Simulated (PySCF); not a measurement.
These compounds are isomers of formula C$_{3}$H$_{12}$OSi$_{3}$.

A. `[SiH2](OCC=C)[SiH2][SiH3]`
B. `CC(=O)[Si](C)([SiH3])[SiH3]`
C. `InChI=1S/C3H12OSi3/c1-3-2-5-4-7-6-3/h3H,2,5-7H2,1H3/t3-/m0/s1`

Spectrum 1. ¹H NMR (400 MHz, computed): δ 5.97 (m, 1H), 5.69 (m, 1H), 5.62 (m, 1H), 5.36 (t, 2H), 4.43 (d, 2H), 3.62 (t, 3H), 3.37 (m, 2H). ¹³C{¹H} NMR (computed): δ 142.2 (CH), 118.8 (CH2), 71.0 (CH2).

Spectrum 2. ¹H NMR (400 MHz, computed): δ 5.85 (m, 1H), 5.70 (m, 1H), 5.28 (m, 1H), 5.03 (m, 1H), 4.02 (m, 1H), 3.60 (m, 1H), 2.00 (m, 1H), 1.51 (d, 3H), 1.51 (m, 1H), 0.72 (m, 1H). ¹³C{¹H} NMR (computed): δ 22.5 (CH3), 20.5 (CH2), 17.5 (CH).

Spectrum 3. ¹H NMR (400 MHz, computed): δ 3.60 (s, 6H), 2.40 (s, 3H), 0.38 (s, 3H). ¹³C{¹H} NMR (computed): δ 243.6 (C), 41.9 (CH3), -5.1 (CH3).

Theory: structure optimised with GFN2-xTB, shieldings: GIAO PBE0/pcSseg-1, in PySCF 2.14.0 with density-fitted response routines (fast rotation and ring inversion assumed for equivalent nuclei, one conformer, relativity neglected, no solvent).

Scale: ¹H (σref 31.72) and ¹³C (σref 186.93) against TMS (reference shieldings calculated alike). Where no couplings were computed, multiplicities follow the n + 1 count of equivalent neighbours, and m marks all less simple cases (inequivalent or close neighbours, rings, F or P nearby). Shifts are as computed. Against solution values, carbons near 30 ppm lie about +3 ppm off and those near 130 ppm about +5 ppm. Of 1309 compounds with measured shifts, 239 miss one by over three times the rms of a fit or turn the order of signals round; such compounds aren't used in these exercises.

Question: Match each spectrum to its structure.

Answer: 1–A, 2–C, 3–B.

- Spectrum 1 (A): 3 ¹³C signals; δC 142.2 is an alkene CH; δC 118.8 is a terminal =CH2 carbon.
- Spectrum 2 (C): 3 ¹³C signals; δC 22.5 is a methyl carbon; δH 0.72 is the hydrogen on an sp3 CH2 bonded to Si.
- Spectrum 3 (B): 3 ¹³C signals; δC 41.9 is a methyl carbon α to a carbonyl; δC -5.1 is a methyl carbon bonded to Si.

Run times: 3 timed runs behind this (PBE0/pcSseg-1 NMR shielding; inputs of 19 atoms) needed 44 to 83 s of wall time each, on one thread of Arm Neoverse N1 or Arm Neoverse V1. The hosts were shared with other jobs.
